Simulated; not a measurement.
Reactions of `BS`.

Gas-phase electronic energies from the program, PBE0-D4/def2-TZVP geometries. CCSD(T)/CBS is the MP2 limit (def2-TZVPP, def2-QZVPP) plus CCSD(T) − MP2 in def2-TZVPP, frozen cores. Small cases extrapolate CCSD(T) itself. DFT in def2-TZVPP. B3LYP here is the variant with VWN-RPA as its local correlation; programs differ in this. No spin–orbit coupling; open shells (•) take unrestricted orbitals. Spin–orbit coupling would lower the free atoms: a little for B, S. def2 core potentials past Kr. Bonds to In are less sure, by a few kJ/mol each and by 10 to 20 or more in all where they break to atoms, as the def2 sets lack core-valence functions. Each species was taken in one conformer, which may not be the lowest.

```csv
reaction,B3LYP-D4 (kJ/mol),CCSD(T)/CBS(def2) (kJ/mol)
`BS` + `C[O][In]([F])[Cl]` → `COBS` + `[F][InH][Cl]`,-125,-116
`BS` → `[BH]S`• + H•,458,462
`BS` + `CCCO` → `BOCCC` + H₂S,-56,-53
`BS` + `F[SiH2]N[SiH3]` → `BN([SiH3])[SiH2]F` + H₂S,-20,-20
`BS` + `[OH][AlH][SiH2]P` → `PBS` + `[OH][AlH][SiH3]`,4,4
`BS` → B• + 3 H• + S•,1584,1569
`BS` + `BNCC=C` → `BN(B)CC=C` + H₂S,2,-1
`BS` + `CBCOC` → `BBCOC` + CH₃SH,173,177
`BS` + `[OH]`• → `[BH]S`• + H₂O,-54,-65
`BS` + `BC[SiH2]CC` → `CCBS` + `BC[SiH3]`,-4,-4
```

Largest T1 diagnostic: 0.018, for `[BH]S`•.

Extrapolated directly: `BS` → `[BH]S`• + H•; `BS` → B• + 3 H• + S•; `BS` + `[OH]`• → `[BH]S`• + H₂O.

Wall-clock times of runs on species here (2 to 16 atoms): PBE0-D4/def2-TZVPP single point (23 runs), 0.2 to 5 s each on 2 to 4 threads; PBE0-D4/def2-TZVP vibrational analysis (18 runs), 0.8 s to 4.3 min each on 2 to 4 threads, plus one NVIDIA H100 GPU for one of the runs. They ran on various AMD EPYC, Arm Neoverse and Intel Xeon processors (where recorded). Some hosts and some GPUs were shared with other jobs. The program was a development build.
